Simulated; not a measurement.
All-electron atom: B2+ in [He] 2s0.75 3d0.25 (fractional occupations, a model configuration).

Calculated with a radial shooting solver on a logarithmic mesh with Libxc functionals: non-relativistic Kohn-Sham, exchange-only B88, spin-polarised, spherical densities, point nucleus; open shells are filled with parallel spins first.

Energy parts (hartree):
| part | energy |
|---|---|
| total | -23.14486 |
| kinetic | 23.14486 |
| electron-nucleus | -50.45848 |
| Hartree | 7.31490 |
| exchange | -3.14613 |

Orbitals (lengths in bohr, moments of r in powers of bohr; r(max) is where P^2 peaks; r(90%) holds 90 % of the orbital's charge):
orbital  occ.  eigenvalue (hartree)  r(max)    <r^4>  r(90%)   <r^2>
1s up       1              -7.84353  0.2099  0.05652   0.590  0.1459
1s down     1              -7.82071  0.2101  0.05554   0.588  0.1452
2s up    0.75              -1.22968   1.354    15.96    2.49   3.056
2p up       0              -1.00870   1.239    16.84    2.52   2.950
3s up       0              -0.42501   3.862    554.1    6.01   19.43
3d up    0.25              -0.34148   3.178    451.1    5.76   16.46

The highest occupied level is 3d up at -9.292 eV. The configuration is held as typed, so some empty levels lie below it. The density falls to 0.001 e/bohr^3 at r = 3.08 bohr. Virial ratio -V/T = 2.00000. Summed over all electrons, <r^2> = 6.698 bohr^2, which gives a Langevin (diamagnetic) susceptibility term of -5.31 x 10^-6 cm^3/mol. The electron density at the nucleus is 71.78 e/bohr^3. The spin density at the nucleus is 1.886 e/bohr^3 (1s 0.013, 2s 1.873), a Fermi contact field of 98.9 T.

Cost: the run behind this took 0.09 s (wall time) on one thread (processor not recorded).
